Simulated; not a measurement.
All-electron atom: Pa+ in [Rn] 5f3 7s1 (not the ground configuration).

Calculated with a radial shooting solver on a logarithmic mesh with Libxc functionals: non-relativistic Kohn-Sham, PBE, spin-unpolarised, spherical densities, point nucleus; relativity is left out, which matters for an element this heavy.

Energy parts (hartree):
part                       energy
total                 -25011.0936
kinetic                25005.9863
electron-nucleus      -59330.8630
Hartree                 9741.3590
exchange-correlation    -427.5760

Orbitals (lengths in bohr, moments of r in powers of bohr; <r^-3> diverges for s and p1/2):
\begin{tabular}{lrrrr}
orbital & occ. & eigenvalue (hartree) & <r^-3> & <r> \\ \hline
1s & 2 & -3608.539 & - & 0.01662 \\
2s & 2 & -624.1728 & - & 0.06959 \\
2p & 6 & -603.6146 & 27190 & 0.05869 \\
3s & 2 & -156.5323 & - & 0.1734 \\
3p & 6 & -146.5081 & 6136 & 0.1645 \\
3d & 10 & -127.7853 & 1115 & 0.1426 \\
4s & 2 & -39.11962 & - & 0.3710 \\
4p & 6 & -34.51735 & 1571 & 0.3707 \\
4d & 10 & -25.94649 & 261.1 & 0.3676 \\
4f & 14 & -14.09921 & 66.37 & 0.3561 \\
5s & 2 & -8.48738 & - & 0.7719 \\
5p & 6 & -6.73174 & 365.0 & 0.8068 \\
5d & 10 & -3.68497 & 49.69 & 0.9051 \\
6s & 2 & -1.38793 & - & 1.748 \\
6p & 6 & -0.91674 & 55.11 & 1.978 \\
5f & 3 & -0.38188 & 5.467 & 1.448 \\
7s & 1 & -0.26920 & - & 4.511 \\
\end{tabular}

The highest occupied level is 7s at -7.325 eV. Summed over all electrons, <r^2> = 84.13 bohr^2, which gives a Langevin (diamagnetic) susceptibility term of -66.6 x 10^-6 cm^3/mol.

Run time: the calculation behind this needed 0.13 s of wall time on one thread (processor not recorded).
